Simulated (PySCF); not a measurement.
An unknown is described by computed data only.

Formula: C2H6O4Si.

| Property | Result |
| --- | --- |
| NMR, other nuclei | isotropic shieldings of nuclei other than C and H, by class: -159 (1 O), 121 (1 O), 296 (2 O), 403 (1 Si) ppm [GIAO PBE0/pcSseg-1] |
| 13C NMR | chemical shifts (computed TMS as zero) by class: 188.9 (1 C), 51.4 (1 C) ppm [GIAO PBE0/pcSseg-1] |
| Dipole | 0.97 D [PBE0/def2-SVPD] |
| 1H NMR | chemical shifts (computed TMS as zero) by class: 4.94 (1 H), 3.92 (3 H), 2.41 (2 H) ppm [GIAO PBE0/pcSseg-1] |
| Polarisability | 63.7 au [PBE0/def2-SVPD] |
| Rotational structure | rotational constants A, B, C: 4.124, 1.416, 1.117 GHz [GFN2-xTB] |

Gas-phase values; electronic properties from PySCF, density fitting. Levels stand in brackets. The structure is a single GFN2-xTB conformer in the gas phase; no vibrational or solvent corrections. NMR values are class means; diastereotopic atoms form classes of their own.

**Question.** Give a SMILES that accounts for the data.

**Answer.** Numbering: `[CH3:1][O:2][C:3](=[O:4])[SiH:5]([OH:6])[OH:7]`. Its formula, C2H6O4Si, gives 1 degree of unsaturation: 0 rings and 1 π bond in the structure found. 2 carbons fall into 2 classes; from least to most shielded: carbonyl carbon [C3] (188.9 ppm), methoxy carbon [C1] (51.4 ppm). Hydrogen classes from least to most shielded: 1 H on an oxygen-bound silicon, Si5 (4.94 ppm), 3 H on a methoxy carbon, C1 (3.92 ppm, a mean of values up to 0.9 ppm apart in this geometry), 2 H on 2 silanol oxygens, O6/O7 (2.41 ppm). The other shieldings belong to: -159 ppm, carbonyl oxygen [O4]; 121 ppm, oxygen singly bound to a carbonyl carbon [O2]; 296 ppm, silanol oxygen [O6/O7]; 403 ppm, oxygen-bound silicon [Si5]. The optimised geometry has point group C1 and is an asymmetric top. Structure: `COC(=O)[SiH](O)O`. The assignments are read from this structure; whether some other isomer fits the data as well wasn't checked.

The values belong to the conformer `[CH3:1][O:2][C:3](=[O:4])[SiH:5]([OH:6])[OH:7]`: C1–O2–C3–O4 1°, O2–C3–Si5–O6 158°, H–O6–Si5–C3 37°, H–O7–Si5–C3 164°.

Wall times with 13 atoms in the input: PBE0/pcSseg-1 NMR shielding, 19 s; TDDFT PBE0/def2-SVPD, 32 s. They ran on one thread of Arm Neoverse V2. The times give a sense of scale, and aren't a controlled comparison. The hosts were shared with other jobs, which can slow a run.
